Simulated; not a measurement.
Values are calculated unless marked as measured or tabulated.
Initial-state core-level shifts of the lawrencium ion Lr3+ when its valence configuration changes from [Rn] 5f14. Code: a radial shooting solver on a logarithmic mesh with Libxc functionals. Model: Dirac Kohn-Sham, PBE, spin-unpolarised, spherical densities, point nucleus; open shells are shared between the two j in proportion to 2j + 1. Shifts are changes of the shell-averaged eigenvalues in eV (positive: less bound).

valence                2s       2p       4p       5p
5f13.5 6d0.5       -3.256   -3.249   -3.426   -3.299
5f11.5 6d0.5 7p2  -24.673  -24.627  -25.466  -24.557
5f13 7s1           -8.594   -8.580   -8.899   -8.625
5f13 6d1           -6.581   -6.566   -6.928   -6.650
5f11 6d1 7p2      -28.328  -28.273  -29.317  -28.147
5f13 7p1          -10.276  -10.259  -10.572  -10.297
5f12 7p2          -21.073  -21.037  -21.675  -21.001
5f11 6d2 7s1      -22.732  -22.682  -23.791  -22.654
5f12.5 6d0.5 7p1  -13.712  -13.687  -14.191  -13.736

Run times: 10 timed runs behind this took 0.29 to 0.33 s of wall time each (median 0.31 s), on one thread (processor not recorded).
